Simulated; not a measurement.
`C[Si](F)(F)F` + `C=CS` → `C=CS[Si](F)(F)F` + CH₄  (ligand exchange at the Si–C bond)

Program: an electronic-structure code. Geometries: PBE0-D4/def2-TZVP. ΔE: electronic, gas phase. CBS: MP2 limit from def2 TZ/QZ plus the TZ coupled-cluster correction, frozen cores. This one scheme is used for every species. One conformer a species, not always the lowest.

```tsv
species	CCSD(T)/CBS(def2) energy (Eh)
`C[Si](F)(F)F`	-628.55041
`C=CS`	-476.25541
`C=CS[Si](F)(F)F`	-1064.35938
CH₄	-40.46206
```

Problem. Work out ΔE.

Solution. ΔE = (-1064.35938) + (-40.46206) − (-628.55041) − (-476.25541) = -0.01562 Eh = -41.0 kJ/mol.

Largest T1 diagnostic among the species: 0.012.

In def2-TZVPP, CCSD(T) changes the Hartree–Fock value by −4.7 kJ/mol (the triples alone add −2.5 kJ/mol) and MP2 changes it by −8.9 kJ/mol. The D4 term adds −10.0 kJ/mol with B3LYP and −5.6 kJ/mol with PBE0; it sums over pairs of atoms, weighted by their polarisabilities, and B3LYP, whose exchange is more repulsive, gets the larger term.

B3LYP here is the variant with VWN-RPA as its local correlation; programs differ in this.

Wall-clock times of runs on species here: PBE0-D4/def2-TZVP vibrational analysis (3 runs), 1.7 to 71 s each. They ran on 2 to 4 threads of Intel Xeon Platinum 8488C (where recorded). Some shared hosts; development build.
